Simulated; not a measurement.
Reactions of C3H8OSi, SMILES `C=C([SiH3])OC`.

Isolated molecules relaxed with PBE0-D4/def2-TZVP; ΔE leaves out vibrations. CCSD(T)/CBS adds triple-zeta CCSD(T) − MP2 to the extrapolated MP2 energy (def2 sets, frozen cores). This one scheme is used for every species. Functionals use def2-TZVPP. Elements past krypton have def2 core potentials. For Ge, In, Se outer-core shells are correlated without core-valence functions, which leaves a few kJ/mol of doubt a bond. Scalar relativity is left out up to krypton. Each species was taken in one conformer, which may not be the lowest.

```json
{"reaction": "`C=C([SiH3])OC` + `[OH][GeH2][O][SiH3]` → `[SiH3][O][GeH2][O][SiH3]` + `C=COC`", "HF/CBS(def2) (kJ/mol)": "-132", "ωB97M-V (kJ/mol)": "-106", "r2SCAN-D4 (kJ/mol)": "-104"}
{"reaction": "`C=C([SiH3])OC` + NH₃ → `C=C(N)OC` + SiH₄", "HF/CBS(def2) (kJ/mol)": "9", "ωB97M-V (kJ/mol)": "19", "r2SCAN-D4 (kJ/mol)": "16"}
{"reaction": "`C=C([SiH3])OC` + `OB(O[SiH3])O[SiH3]` → `[SiH3]OB(O[SiH3])O[SiH3]` + `C=COC`", "HF/CBS(def2) (kJ/mol)": "-133", "ωB97M-V (kJ/mol)": "-108", "r2SCAN-D4 (kJ/mol)": "-107"}
{"reaction": "`C=C([SiH3])OC` + `BS` → `BSC(=C)[SiH3]` + CH₃OH", "HF/CBS(def2) (kJ/mol)": "0", "ωB97M-V (kJ/mol)": "-10", "r2SCAN-D4 (kJ/mol)": "-9"}
{"reaction": "`C=C([SiH3])OC` + `[OH][In]([SH])[SH]` → `C[O][In]([SH])[SH]` + `C=C(O)[SiH3]`", "HF/CBS(def2) (kJ/mol)": "29", "ωB97M-V (kJ/mol)": "30", "r2SCAN-D4 (kJ/mol)": "28"}
{"reaction": "`C=C([SiH3])OC` + H₂O → `C=C(O)[SiH3]` + CH₃OH", "HF/CBS(def2) (kJ/mol)": "17", "ωB97M-V (kJ/mol)": "24", "r2SCAN-D4 (kJ/mol)": "24"}
{"reaction": "`C=C([SiH3])OC` + H₂Se → `[SiH3][SeH]` + `C=COC`", "HF/CBS(def2) (kJ/mol)": "-73", "ωB97M-V (kJ/mol)": "-65", "r2SCAN-D4 (kJ/mol)": "-68"}
{"reaction": "`C=C([SiH3])OC` + `OC(O)=S` → `OC(=S)O[SiH3]` + `C=COC`", "HF/CBS(def2) (kJ/mol)": "-115", "ωB97M-V (kJ/mol)": "-101", "r2SCAN-D4 (kJ/mol)": "-100"}
{"reaction": "`C=C([SiH3])OC` + `NCOCO` → `OCOC[SiH3]` + `C=C(N)OC`", "HF/CBS(def2) (kJ/mol)": "-14", "ωB97M-V (kJ/mol)": "-19", "r2SCAN-D4 (kJ/mol)": "-23"}
{"reaction": "`C=C([SiH3])OC` + `NC(O)(O)F` → `COC(N)(O)F` + `C=C(O)[SiH3]`", "HF/CBS(def2) (kJ/mol)": "16", "ωB97M-V (kJ/mol)": "14", "r2SCAN-D4 (kJ/mol)": "15"}
```

Q: Give the CCSD(T)/CBS values in the same order. (Estimate.)

A: The calculation gave: -107, 28, -109, -18, 29, 28, -67, -102, -13, 15 kJ/mol.

Largest T1 diagnostic: 0.016, for `OC(O)=S`.

Wall times of runs on species here (3 to 16 atoms): PBE0-D4/def2-TZVPP single point (24 runs), 0.2 to 4.5 s each on 2 to 8 threads, plus one NVIDIA H100 GPU for 2 of the runs; B97M-V/def2-TZVPP single point (16 runs), 0.55 to 14 s each on 2 to 8 threads, plus one NVIDIA H100 GPU for one of the runs; PBE0-D4/def2-TZVP relaxation (24 runs), 0.8 s to 3.5 min each on 2 to 8 threads, plus one NVIDIA H100 GPU for 2 of the runs; CCSD(T)/def2-TZVPP single point (24 runs), 0.3 s to 6.3 min each on 2 to 8 threads, plus one NVIDIA H100 GPU for 2 of the runs. They ran on various AMD EPYC, Arm Neoverse and Intel Xeon processors (where recorded). Some hosts and some GPUs were shared, and the program was a development build.
